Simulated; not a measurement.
The numbers below are computed, except where a source is named.
Fm2+, 98 electrons, occupied as [Rn] 5f12 (the NIST ground configuration). Code: a radial shooting solver on a logarithmic mesh with Libxc functionals. Model: scalar-relativistic Kohn-Sham, LDA (Slater exchange, VWN5 correlation), spin-polarised, spherical densities, point nucleus; open shells are filled with parallel spins first (spin-orbit coupling, left out, can overturn this in heavy ions); hard spherical wall at 3.5 bohr.

Radial electron density D(r) = 4 pi r^2 rho(r):

r (bohr),D(r) (e/bohr),spin D(r)
0.0008803,30.44,-0.0000158
0.001017,36.03,-0.0000185
0.001165,42.07,-0.0000214
0.001345,49.33,-0.0000249
0.001541,57.04,-0.0000285
0.00178,66.08,-0.0000325
0.002056,75.98,-0.0000368
0.002355,85.98,-0.0000410
0.00272,97.06,-0.0000453
0.003116,107.7,-0.0000492
0.003599,118.7,-0.0000529
0.004123,128.3,-0.0000559
0.004761,137.2,-0.0000584
0.005455,143.6,-0.0000603
0.0063,147.8,-0.0000624
0.007276,149.0,-0.0000656
0.008335,147.2,-0.0000714
0.009626,142.8,-0.0000832
0.01103,137.2,-0.000103
0.01274,131.7,-0.000139
0.01459,128.9,-0.000190
0.01685,130.6,-0.000268
0.01931,138.0,-0.000365
0.0223,152.1,-0.000492
0.02575,170.3,-0.000632
0.0295,187.2,-0.000751
0.03407,199.4,-0.000795
0.03904,201.2,-0.000608
0.04508,192.1,0.000222
0.05165,177.2,0.00240
0.05965,163.3,0.00794
0.06834,160.2,0.0192
0.07893,170.5,0.0425
0.09115,187.7,0.0849
0.1044,197.2,0.149
0.1206,188.7,0.247
0.1382,164.6,0.363
0.1596,137.6,0.489
0.1828,126.8,0.577
0.2111,134.5,0.591
0.2419,145.9,0.498
0.2794,142.8,0.302
0.3226,118.0,0.0884
0.3696,86.48,-0.00686
0.4269,61.86,0.130
0.4891,52.96,0.523
0.5648,52.06,1.13
0.6471,50.18,1.70
0.7473,43.40,2.11
0.8562,34.76,2.19
0.9888,26.60,1.99
1.142,20.54,1.60
1.308,16.04,1.17
1.511,11.76,0.755
1.731,8.056,0.450
1.999,4.763,0.230
2.29,2.483,0.106
2.645,0.9712,0.0379
3.031,0.2399,0.00889

D(r) has 5 maxima, at r = 0.00710, 0.0375, 0.106, 0.256, 0.551 bohr, and minima at 0.0151, 0.0662, 0.184, 0.543 bohr, inside which lie 1.82, 10.74, 30.28, 64.51 electrons.

Run time: the run behind this took 0.39 s of wall time on one thread (processor not recorded).
